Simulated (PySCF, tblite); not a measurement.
Isomers of C6H9O (doublet state), one GFN2-xTB conformer each. Single-point energies are computed at B3LYP/pcH-1 (PySCF, gas phase, no added dispersion term), electronic only. GFN2-xTB treats the open shell by occupation alone, and not every SCF solution was tested for stability.

Question: Rank them by B3LYP/pcH-1 energy, lowest first (kJ/mol).
A. `[H]/[C:1]=[CH:2]\[C:3](=[O:4])[CH2:5][CH2:6][CH3:7]` (doublet state) with C1–C2–C3–O4 -1°, C2–C3–C5–C6 179°, C3–C5–C6–C7 180°
B. `[CH2:1]=[CH:2]/[C:3]([CH3:4])=[C:5]\[O:6][CH3:7]` (doublet state) with C1–C2–C3–C4 -2°, C3–C5–O6–C7 -28°

Answer: A (0.0), B (81.0).

GFN2-xTB itself gives, in the same order: 0.0, 24.2. Both levels put the same isomer lowest.

Q: What happens when harmonic zero-point energies from GFN2-xTB frequencies are added?

A: 
```
            SMILES  ZPE (kJ/mol)  electronic (kJ/mol)  with ZPE (kJ/mol)
[H]/[C]=C\C(=O)CCC         341.7                  0.0                0.0
   C=C/C(C)=[C]\OC         340.0                 81.0               79.3
```

The zero-point energies span 1.7 kJ/mol. The order is unchanged.

Wall times with 16 atoms in the input: PySCF (2 runs), 60 s to 2.4 min each. They ran on one thread of Arm Neoverse V2 or Intel Xeon at 2.5 GHz. Each time covers all that its run computed. The hosts were shared, so the times are rough.
